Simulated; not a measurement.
Kinetic energies: the exact non-interacting value of the Kohn-Sham orbitals and orbital-free approximations, in hartree. Species: Bk4+ [Rn] 5f7; Cl2+ [Ne] 3s2 3p3; Po4+ [Hg]; Mc [Rn] 5f14 6d10 7s2 7p3. All-electron calculation, non-relativistic Kohn-Sham, exchange-only PBE, spin-polarised, spherical densities, point nucleus. Program: a radial shooting solver on a logarithmic mesh with Libxc functionals. Every spin shell is full or empty, so the densities are truly spherical. Functionals are evaluated on that one density, not self-consistently.

functional         Bk4+     Cl2+     Po4+       Mc
exact           29095.4  458.068  20672.1  43581.9
Thomas-Fermi      27838   425.20    19735    41794
von Weizsacker   9654.7   274.22   7200.4    13650
TF + vW           37492   699.41    26935    55444
TF + vW/9         28910   455.67    20535    43311
LC94              29108   458.87    20679    43598
APBEK             29113   459.44    20684    43602
Thakkar           28858   457.81    20510    43201
Pearson           28872   451.22    20504    43260
LKT               33407   595.84    23905    49636
PG1               32451   569.51    23191    48284
DePristo-Kress    29041   458.44    20633    43492

Cost: 4 timed runs behind this took 0.17 to 0.54 s of wall time each, on one thread (processor not recorded).
